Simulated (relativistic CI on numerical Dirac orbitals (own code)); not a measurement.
# Energy levels of At46+

Computed by Dirac-Coulomb-Breit CI, orbitals from a KLI potential per configuration, QED by a radiative potential, unscaled Slater integrals (own radial code, finite nucleus).

Configuration list (outside the closed core [Ar] 3d10): 4s2 4p6 4d3, 4s2 4p6 4d2 4f, 4s2 4p5 4d4, 4s 4p6 4d4, 4s 4p6 4d3 4f, 4s2 4p6 4d2 5s, 4s2 4p6 4d 4f 5s, 4s2 4p6 4d2 5p, 4s2 4p6 4d2 5d, 4s2 4p5 4d3 5s, 4s2 4p6 4d 4f2, 4s2 4p6 4f3, 4s 4p6 4d 4f3, 4s2 4p6 4f2 5s, 4s2 4p6 4f2 5p, 4s2 4p6 4d 5s2, 4s2 4p6 4f 5s2, 4s 4p6 4d 4f 5s2, 4s2 4p6 5s2 5p. Double excitations out of closed p, d and f shells are left out; levels of such configurations are missing from the list, as are those of other unlisted configurations, and high levels can miss mixing partners. These lack a partner that the ground configuration has and come out too high: 4s2 4p6 4d2 5d, 4s2 4p5 4d3 5s.

The lowest level is 4s2 4p6 4d3 4F_3/2, with 43 % of that term; Hund's rules for 4s2 4p6 4d3 give 4F with J = 3/2, in agreement.

```tsv
No.	Configuration	Term	J	E (eV)	%	Lifetime (s)
1	4s2 4p6 4d3	4F	3/2	0.000	43	
2	4s2 4p6 4d3	4F	5/2	34.588	81	2.00e-06
3	4s2 4p6 4d3	4P	3/2	37.341	38	2.54e-06
4	4s2 4p6 4d3	2G	7/2	39.954	50	7.83e-04
5	4s2 4p6 4d3	4P	1/2	39.994	57	6.74e-06
6	4s2 4p6 4d3	2H	9/2	40.182	47	2.43e+01
7	4s2 4p6 4d3	2D	5/2	51.277	45	2.16e-05
8	4s2 4p6 4d3	4F	7/2	73.585	68	1.13e-06
9	4s2 4p6 4d3	4F	9/2	76.246	50	1.92e-06
10	4s2 4p6 4d3	4P	3/2	77.900	40	9.80e-07
11	4s2 4p6 4d3	2P	1/2	79.431	57	1.48e-06
12	4s2 4p6 4d3	4P	5/2	79.969	42	1.81e-06
13	4s2 4p6 4d3	2H	11/2	81.257	100	4.82e-06
14	4s2 4p6 4d3	2D	5/2	84.552	43	3.01e-06
15	4s2 4p6 4d3	2F	7/2	85.019	77	3.78e-06
16	4s2 4p6 4d3	2D	3/2	94.274	80	1.99e-06
17	4s2 4p6 4d3	2G	9/2	114.949	49	9.65e-07
18	4s2 4p6 4d3	2P	3/2	121.035	42	9.19e-07
19	4s2 4p6 4d3	2D	5/2	126.000	59	7.76e-07
20	4p5 4d4(3P)	4P°	3/2	199.769	21	1.04e-10
21	4p5 4d4(5D)	6D°	5/2	229.913	28	9.60e-11
22	4p5 4d4(5D)	4P°	1/2	234.644	28	4.93e-11
23	4p5 4d4(3P)	4D°	7/2	235.078	23	9.66e-11
24	4p5 4d4(3F)	4F°	9/2	235.667	29	1.23e-10
25	4p5 4d4(3P)	2D°	3/2	235.814	26	1.12e-10
26	4p5 4d4(3F)	4G°	11/2	238.900	32	2.29e-10
27	4p5 4d4(1G)	2G°	7/2	239.485	23	8.50e-11
28	4p5 4d4(3G)	4F°	5/2	242.207	25	6.17e-11
29	4p5 4d4(3F)	4D°	3/2	243.771	23	8.75e-11
30	4p5 4d4(3F)	4D°	5/2	245.962	24	4.32e-11
```

Energies count from the lowest computed level; ° marks odd parity; lifetimes are radiative, by E1, M1, E2, M2, E3 decay to levels of this space only. Percentages are summed over parent terms; the parents shown are those of the largest component, closed shells are left out there.

The mean weight of the leading LS term, summed over parents, in these 30 levels is 45 %, and that of the leading jj configuration (from the same eigenvectors) 97 %, so jj coupling describes them better and the LS labels are nominal.

At this charge energies of transitions that change n are usually good to better than 1 %, and those within a shell (Δn = 0) to a few per cent.

LS names give the leading component of a level, which can be under half, so a name can repeat, a term be missing and a line seem to break the LS rules.

Cost: the run behind this took 2.6 s on one thread of Arm Neoverse N1. The host was shared with other jobs.
